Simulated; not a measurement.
Values are calculated unless marked as measured or tabulated.
Ra V, 84 electrons, occupied as [Hg] 6p4.

Code: a radial shooting solver on a logarithmic mesh with Libxc functionals. Model: Dirac Kohn-Sham, BLYP, spin-unpolarised, spherical densities, finite nucleus; open shells fill j = l - 1/2 first; Fermi nuclear charge, rms radius 5.7211 fm.

Energy parts (eV):
part                       energy
total                  -681281.51
kinetic                 815234.20
electron-nucleus      -1738493.85
Hartree                 253995.07
exchange-correlation    -12016.93

Orbitals (lengths in bohr, moments of r in powers of bohr; r(max) is where P^2 peaks):
orbital  occ.  eigenvalue (eV)    r(max)
1s1/2       2        -103946.2  0.008784
2s1/2       2        -19115.45   0.05190
2p1/2       2        -18421.49   0.03743
2p3/2       4        -15345.72   0.04585
3s1/2       2        -4768.325    0.1462
3p1/2       2        -4450.025    0.1356
3p3/2       4        -3749.937    0.1525
3d3/2       4        -3232.080    0.1177
3d5/2       6        -3086.868    0.1222
4s1/2       2        -1196.985    0.3265
4p1/2       2        -1055.023    0.3229
4p3/2       4        -876.7589    0.3561
4d3/2       4        -646.8002    0.3449
4d5/2       6        -613.6815    0.3547
4f5/2       6        -312.6390    0.3058
4f7/2       8        -304.4039    0.3102
5s1/2       2        -277.6503    0.6896
5p1/2       2        -224.7184    0.7137
5p3/2       4        -185.4837    0.7863
5d3/2       4        -108.3722    0.8670
5d5/2       6        -102.7707    0.8921
5f5/2       0         -29.3749     1.309
5f7/2       0         -28.9270     1.336
6s1/2       2         -69.2175     1.501
6p1/2       2         -54.3222     1.647
6p3/2       2         -47.6462     1.827
6d3/2       0         -29.4791     2.350
6d5/2       0         -28.7571     2.416
7s1/2       0         -27.5627     3.229
7p1/2       0         -22.9535     3.616
7p3/2       0         -21.1342     3.904

The highest occupied level is 6p3/2 at -47.646 eV. The density falls to 0.001 e/bohr^3 at r = 3.55 bohr.

Timing: the calculation behind this took 0.21 s of wall time on one thread (processor not recorded).
